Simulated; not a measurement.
Input (BLYP/def2-TZVPD):

Input:
```yaml
crystal:
  periodic: [false, false, false]
  atoms:
    - {symbol: W, position_ang: [-0.01064966, 0.00949806, -0.01658779]}
    - {symbol: H, position_ang: [0.72290291, 1.26070871, -0.89514648]}
    - {symbol: H, position_ang: [-0.12552503, 0.57384013, 1.55475864]}
    - {symbol: H, position_ang: [0.79347029, -0.70766901, 1.23590052]}
    - {symbol: H, position_ang: [-1.57366542, -0.50194273, -0.42999176]}
    - {symbol: H, position_ang: [0.97089189, -1.32779391, -0.23802461]}
basis:
  gaussian:
    orbitals: def2-TZVPD
hamiltonian:
  xc: {name: BLYP}
total_charge: 1
output: {forces: true}
```

Output:

```
Functional definition: BLYP
integrals: 0.02 GiB planned
601 factors; their error is unknown
mean field: 0.19 GiB planned
mean field evaluation 1: about -1891.5437 eV, gradient 3.5e1 eV
mean field evaluation 2: about -1884.5184 eV, gradient 6.0e1 eV
mean field evaluation 4: about -1894.8831 eV, gradient 4.4e0 eV
mean field evaluation 8: about -1894.9377 eV, gradient 7.2e-3 eV
mean field evaluation 16: about -1894.9246 eV, gradient 4.6e-5 eV
mean field -1894.92463815 eV, -69.6371960260 hartree, gradient 5.7e-6 eV, S^2 0.000000; 0 other end points of the search recorded, 0 dependent functions left out
the calculation of the forces begins
reference -1894.92495639 eV, -69.6372077209 hartree; 9, 9 occupied and 79, 79 virtual orbitals, 601 factors
Total energy: -1894.92495639 eV, -69.6372077209 hartree
Atom 0 at    -0.010650     0.009498    -0.016588 Å, force    -0.080550     0.071840    -0.125464 eV/Å
Atom 1 at     0.722903     1.260709    -0.895146 Å, force     0.072157     0.137705    -0.101936 eV/Å
Atom 2 at    -0.125525     0.573840     1.554759 Å, force    -0.040935     0.100576     0.179016 eV/Å
Atom 3 at     0.793470    -0.707669     1.235901 Å, force     0.109561    -0.097714     0.170651 eV/Å
Atom 4 at    -1.573665    -0.501943    -0.429992 Å, force    -0.171378    -0.049212    -0.052610 eV/Å
Atom 5 at     0.970892    -1.327794    -0.238025 Å, force     0.111146    -0.163195    -0.069657 eV/Å
Dipole moment:    -0.047783     0.042616    -0.074426 e Å
```

The spin state was set by rule; other spins were not relaxed.
